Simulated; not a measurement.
All-electron atom: the europium ion Eu+ in [Xe] 4f7 6s1.

All-electron calculation, scalar-relativistic Kohn-Sham, r2SCAN, spin-unpolarised, spherical densities, finite nucleus; meta-GGA in the generalised Kohn-Sham scheme; Fermi nuclear charge, rms radius 5.1115 fm. Program: a radial shooting solver on a logarithmic mesh with Libxc functionals.

Energy parts (eV):
| part | energy |
|---|---|
| total | -295085.63 |
| kinetic | 316111.43 |
| electron-nucleus | -718829.87 |
| Hartree | 114226.06 |
| exchange-correlation | -6593.25 |

Orbitals (lengths in bohr, moments of r in powers of bohr; <r^-3> diverges for s and p1/2; r(max) is where P^2 peaks):
orbital  occ.  eigenvalue (eV)   r(max)      <r^4>  <r^-3>
1s          2        -48443.51  0.01420  1.227e-06       -
2s          2        -7981.642  0.08051  0.0001962       -
2p          6        -7108.796  0.06514  0.0001462   10780
3s          2        -1769.237   0.2286   0.007606       -
3p          6        -1496.144   0.2242   0.007982    2255
3d         10        -1131.082   0.1840   0.006431   303.9
4s          2        -360.1056   0.5275     0.1902       -
4p          6        -269.8165   0.5504     0.2499   493.8
4d         10        -143.5430   0.5733     0.4049   55.61
5s          2         -52.3031    1.237      6.938       -
5p          6         -30.8983    1.404      13.96   64.01
4f          7          -8.6466   0.5925      5.816   6.819
6s          1          -8.3931    3.502      455.9       -

The highest occupied level is 6s at -8.393 eV. The electron density at the nucleus is 6.054e+05 e/bohr^3 (large components only). Summed over all electrons, <r^2> = 58.17 bohr^2, which gives a Langevin (diamagnetic) susceptibility term of -46.1 x 10^-6 cm^3/mol. For comparison, the ionisation energy in NIST's Atomic Spectra Database is 11.24 eV (semi-empirical). In exact Kohn-Sham theory the highest level is minus the ionisation energy, but local and semilocal functionals leave it too shallow, through self-interaction and a potential that decays too fast; potentials with the right tail come closer.

Beside tabulated values, note that spin-unpolarised runs miss the spin-polarisation part of the exchange energy of open shells.

The run behind this took 0.18 s (wall time) on one thread (processor not recorded).
